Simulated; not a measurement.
The gradient vanishes at this geometry of ReO2Cl3 (point group D3h).

```xyz
6

Re     0.0000     0.0000     0.0000
O      0.0000     0.0000     1.7691
O      0.0000     0.0000    -1.7691
Cl     2.2464     0.0000     0.0000
Cl    -1.1233     1.9454     0.0000
Cl    -1.1233    -1.9454     0.0000
```
Charge 0, spin multiplicity 1.

**Question.** Minimum or saddle, according to PBE-D3(BJ)/def2-TZVP with def2 ECPs, restricted?

**Answer.** Saddle of order 2, 82i, 82i cm⁻¹. Harmonic wavenumbers (cm⁻¹): 82i, 82i, 124, 124, 183, 275 (the lowest ones). The lowest imaginary mode moves mainly O2, O3. Stepping along it and relaxing lowers the energy by 142.2 kJ/mol: the bonds are kept, in a shape that is distorted trigonal bipyramidal, trans Cl/Cl (that point against this one: Cl–Re 2.31/2.32 against 2.25 Å; O–Re 1.70 against 1.77 Å; sorted bond angles differing by up to 70°), and the point group is then C2v (minimum). The finite-difference Hessian keeps the D3 coordination weights fixed. Spin–orbit coupling is left out, which matters for heavy atoms.
